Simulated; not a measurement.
Values are calculated unless marked as measured or tabulated.
Species: Br18+. Configuration: [Ne] 3s2 3p5.

Level of theory: scalar-relativistic Kohn-Sham, MS2 meta-GGA, spin-polarised, spherical densities, finite nucleus; open shells are filled with parallel spins first; meta-GGA in the generalised Kohn-Sham scheme; Fermi nuclear charge, rms radius 4.1629 fm (a radial shooting solver on a logarithmic mesh with Libxc functionals).

Energy parts (Ry):
total: -4858.15500
kinetic: 4972.86760
electron-nucleus: -10803.40430
Hartree: 1112.70874
exchange-correlation: -140.32705

Orbitals (lengths in bohr, moments of r in powers of bohr; <r^-3> diverges for s and p1/2):
orbital	occ.	eigenvalue (Ry)	<r^-3>	<r^2>	<1/r>
1s up	1	-1031.276	-	0.002459	35.67
1s down	1	-1031.187	-	0.002459	35.67
2s up	1	-178.5767	-	0.04142	7.980
2s down	1	-178.5516	-	0.04139	7.979
2p up	3	-163.3933	1370	0.03280	7.773
2p down	3	-163.3048	1369	0.03280	7.771
3s up	1	-59.94944	-	0.2670	2.994
3s down	1	-59.60656	-	0.2680	2.986
3p up	3	-54.95634	281.0	0.2629	2.886
3p down	2	-54.61815	280.1	0.2639	2.881

The highest occupied level is 3p down at -743.12 eV. The density falls to 0.001 e/bohr^3 at r = 1.30 bohr. Spin moment in Bohr magnetons: 1. For comparison, the ionisation energy in NIST's Atomic Spectra Database is 761 eV (semi-empirical). In exact Kohn-Sham theory the highest level is minus the ionisation energy, but local and semilocal functionals leave it too shallow, through self-interaction and a potential that decays too fast; potentials with the right tail come closer. Summed over all electrons, <r^2> = 2.136 bohr^2, which gives a Langevin (diamagnetic) susceptibility term of -1.69 x 10^-6 cm^3/mol. The spin density at the nucleus is 2.202 e/bohr^3 (1s -1.746, 2s 1.200, 3s 2.748).

The run behind this took 0.09 s of wall time on one thread (processor not recorded).
